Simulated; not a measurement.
`C[O][Ga]([SH])[O]C` and `COB(S)OC` differ in one element.

PBE0-D4/def2-TZVP geometries, multiplicity 1. Each molecule was computed in one conformer, which needn't be the lowest.

Scalar relativity is left out up to krypton.

```tsv
property	`C[O][Ga]([SH])[O]C`
HOMO energy (B3LYP/def2-TZVPP) / eV	-7.45
LUMO energy (PBE/def2-TZVPP) / eV	-1.63
HOMO energy (PBE0/def2-TZVPP) / eV	-7.71
HOMO–LUMO gap (ωB97M-V/def2-TZVPP) / eV	11.12
HOMO energy (ωB97M-V/def2-TZVPP) / eV	-9.96
HOMO–LUMO gap (PBE/def2-TZVPP) / eV	4.64
```

Give the same properties after the change, and the shifts. (Best estimate.)

Computed: 
```
                               property  `COB(S)OC`  shift
    HOMO energy (B3LYP/def2-TZVPP) / eV       -7.12   0.33
      LUMO energy (PBE/def2-TZVPP) / eV       -0.19   1.44
     HOMO energy (PBE0/def2-TZVPP) / eV       -7.39   0.32
HOMO–LUMO gap (ωB97M-V/def2-TZVPP) / eV       11.81   0.69
  HOMO energy (ωB97M-V/def2-TZVPP) / eV       -9.59   0.37
    HOMO–LUMO gap (PBE/def2-TZVPP) / eV        5.93   1.29
```

With PBE0 the HOMO rises by 0.32 eV and the LUMO rises by 1.39 eV, so the gap widens by about 1.07 eV. PBE moves the HOMO by 0.15 eV and ωB97M-V by 0.37 eV.

B3LYP here is the variant with VWN-RPA as its local correlation; programs differ in this.

Positive LUMOs are unbound, so they and the gaps depend on the basis.

Wall-clock times of runs on species here (13 atoms): PBE0-D4/def2-TZVPP single point (2 runs), 2.4 to 2.7 s each; wB97M-V/def2-TZVPP single point (2 runs), 3.4 to 4.2 s each; PBE0-D4/def2-TZVP relaxation (2 runs), 59 to 92 s each. They ran on one NVIDIA H100 GPU, with 2 threads of AMD EPYC 7R13. The hosts and some GPUs were shared, and the program was a development build.
